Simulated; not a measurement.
Reaction (ligand exchange at the Si–C bond): `O[Si](O)(O)CF` + `CCO` → `CCO[Si](O)(O)O` + `CF`

Calculated with an electronic-structure code (gas phase, PBE0-D4/def2-TZVP geometries, no zero-point term in ΔE). CCSD(T)/CBS is the MP2 limit (def2-TZVPP, def2-QZVPP) plus CCSD(T) − MP2 in def2-TZVPP, frozen cores. This one scheme is used for every species. DFT in def2-TZVPP. One conformer a species, not always the lowest.

`O[Si](O)(O)CF`:

Cartesian coordinates in Å:
```
O -1.095 -1.147 0.768
Si 0.208 -0.425 0.092
O 0.589 -1.252 -1.268
O 1.542 -0.413 1.027
C -0.207 1.392 -0.171
F -1.584 1.533 -0.388
H -1.838 -0.576 0.974
H -0.122 -1.750 -1.674
H 2.133 -1.165 0.962
H 0.057 1.986 0.709
H 0.317 1.819 -1.032
```

`CCO`:

Z-matrix (Å, degrees):
```
C
C 1 1.513
H 1 1.092 2 110.6
H 1 1.093 2 110.8 3 120.4
H 1 1.095 2 111.1 3 -120.1
O 2 1.413 1 112.9 3 56.8
H 2 1.099 1 110.2 3 -178.8
H 2 1.093 1 110.3 3 -60.9
H 6 0.961 2 108.2 1 58.8
```

`CCO[Si](O)(O)O`:

Z-matrix (Å, degrees):
```
C
C 1 1.510
H 1 1.093 2 110.3
H 1 1.091 2 110.5 3 120.0
H 1 1.092 2 110.5 3 -119.8
O 2 1.420 1 111.0 3 177.4
H 2 1.094 1 110.7 3 58.8
H 2 1.096 1 110.3 3 -59.9
Si 6 1.623 2 124.4 1 100.5
O 9 1.632 6 107.0 2 -46.4
O 9 1.633 6 115.5 2 71.1
O 9 1.631 6 106.5 2 -170.4
H 10 0.958 9 116.5 6 159.9
H 11 0.958 9 116.5 6 79.5
H 12 0.958 9 116.5 6 35.9
```

`CF`:

Z-matrix (Å, degrees):
```
C
F 1 1.376
H 1 1.092 2 109.1
H 1 1.092 2 109.1 3 -120.0
H 1 1.092 2 109.1 3 120.0
```

```csv
level,ΔE (kJ/mol)
ωB97M-V,-132.8
SCS-MP2/def2-TZVPP,-142.3
```

**Question.** What does CCSD(T)/CBS give? (Estimate.)

**Answer.** The calculation gave: -136.9 kJ/mol. The listed levels differ from it by 4.1, -5.4 kJ/mol.

Largest T1 diagnostic among the species: 0.012.

In def2-TZVPP, CCSD(T) changes the Hartree–Fock value by +13.8 kJ/mol (the triples alone add +1.7 kJ/mol) and MP2 changes it by +11.0 kJ/mol. From PBE to PBE0 (25 % exact exchange), in def2-TZVPP and without D4, ΔE moves by −8.4 kJ/mol. The D4 term adds −5.2 kJ/mol with B3LYP and −3.2 kJ/mol with PBE0; it sums over pairs of atoms, weighted by their polarisabilities, and B3LYP, whose exchange is more repulsive, gets the larger term.

B3LYP here is the variant with VWN-RPA as its local correlation; programs differ in this.

CCSD(T)/CBS has its own doubt, a few kJ/mol and more with outer-core shells, so smaller differences from it don't rank the levels.

Wall times of runs on species here (5 to 15 atoms): PBE0-D4/def2-TZVPP single point (4 runs), 0.55 to 3.4 s each on 2 to 4 threads, plus one NVIDIA H100 GPU for one of the runs; B97M-V/def2-TZVPP single point (2 runs), 2.6 to 5.5 s each on 2 threads; MP2/def2-QZVPP single point (3 runs), 4.3 to 27 s each on 2 to 4 threads, plus one NVIDIA H100 GPU for one of the runs; CCSD(T)/def2-QZVPP single point, 16 s on 2 threads; PBE0-D4/def2-TZVP relaxation (4 runs), 4.2 to 55 s each on 2 to 4 threads, plus one NVIDIA H100 GPU for one of the runs; PBE0-D4/def2-TZVP vibrational analysis (2 runs), 7.5 to 63 s each on 2 threads. They ran on AMD EPYC 7R13 or Arm Neoverse V1 (where recorded). Some hosts and some GPUs were shared, and the program was a development build.
